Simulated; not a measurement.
The input (input.yaml):

```yaml
accuracy: low
crystal:
  lattice:
    - [6.36, 0.0, 0.0]
    - [-3.18, 5.507922, 0.0]
    - [0.0, 0.0, 14.15]
  atoms:
    - { symbol: W, position: [0.0, 0.0, 0.1819788] }
    - { symbol: S, position: [0.3333333, 0.1666667, 0.2932862] }
    - { symbol: S, position: [0.3333333, 0.1666667, 0.0706714] }
    - { symbol: W, position: [0.0, 0.5, 0.1819788] }
    - { symbol: S, position: [0.3333333, 0.6666667, 0.2932862] }
    - { symbol: S, position: [0.3333333, 0.6666667, 0.0706714] }
    - { symbol: W, position: [0.5, 0.0, 0.1819788] }
    - { symbol: S, position: [0.8333333, 0.1666667, 0.2932862] }
    - { symbol: S, position: [0.8333333, 0.1666667, 0.0706714] }
    - { symbol: W, position: [0.5, 0.5, 0.1819788] }
    - { symbol: S, position: [0.8333333, 0.6666667, 0.2932862] }
    - { symbol: S, position: [0.8333333, 0.6666667, 0.0706714] }
    - { symbol: Br, position: [0.0048003, 0.0237055, 0.4007067], spin: 1.0 }
magnetization:
  spin_polarized: true
basis:
  ecutwfc: 420.0
kpoints:
  mp_grid: { grid: [2, 2, 1] }
hamiltonian:
  xc: pbe
  dispersion: d3bj
scf:
  occupations: { method: fermi_dirac, width: 0.02 }
  lower_state_search: "off"
relax:
  f_tol: 0.08
  max_steps: 25
  adjacent_minimum: "off"
output:
  write_density: true
  write_potential: true
  elf: true
  volumetric_format: npy
```

Launched with:

```bash
$ dft run input.yaml --threads 2 --pin off --max-ram 5120MiB --backend cpu --events-out ev --progress --plain --runs-dir out
```

Hardware: 2 threads of Arm Neoverse V1 (shared host).

Roughly how long does this run take, and how much memory?

3.5 min, with a peak of 0.98 GiB, for 12 ionic steps.
